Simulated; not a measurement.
Reaction (redistribution): `C[N](C)[Cd][SH]` + `[F][Ga]([SH])[Cl]` → `[SH][Cd][Cl]` + `C[N](C)[Ga]([F])[SH]`

Computed with an electronic-structure code on PBE0-D4/def2-TZVP structures; ΔE is electronic, products minus reactants. CCSD(T)/CBS adds triple-zeta CCSD(T) − MP2 to the extrapolated MP2 energy (def2 sets, frozen cores). Functionals use def2-TZVPP. Elements past krypton have def2 core potentials. For Cd, Ga outer-core shells are correlated without core-valence functions, which leaves a few kJ/mol of doubt a bond. Scalar relativity is left out up to krypton. One conformer a species, not always the lowest.

| level | ΔE (eV) |
| --- | --- |
| r2SCAN-D4 | -0.72 |
| CCSD/def2-TZVPP | -0.78 |

Question: What does CCSD(T)/CBS give? (Best estimate.)

Answer: Computed: -0.84 eV. The listed levels differ from it by 0.12, 0.06 eV.

Largest T1 diagnostic among the species: 0.014.

From PBE to PBE0 (25 % exact exchange), in def2-TZVPP and without D4, ΔE moves by −0.09 eV. In def2-TZVPP, CCSD(T) changes the Hartree–Fock value by +0.22 eV (the triples alone add +0.04 eV) and MP2 changes it by +0.26 eV.

CCSD(T)/CBS has its own doubt, a few kJ/mol and more with outer-core shells, so smaller differences from it don't rank the levels.

Wall-clock times of runs on species here (4 to 13 atoms): PBE0-D4/def2-TZVPP single point (4 runs), 1.2 to 7.5 s each on 2 threads, plus one NVIDIA H100 GPU for 2 of the runs; PBE0-D4/def2-TZVP vibrational analysis (2 runs), 16 s to 2.7 min each on 2 threads. The processor was AMD EPYC 7R13 (where recorded). Some hosts and some GPUs were shared, so the times are rough. The program was a development build.
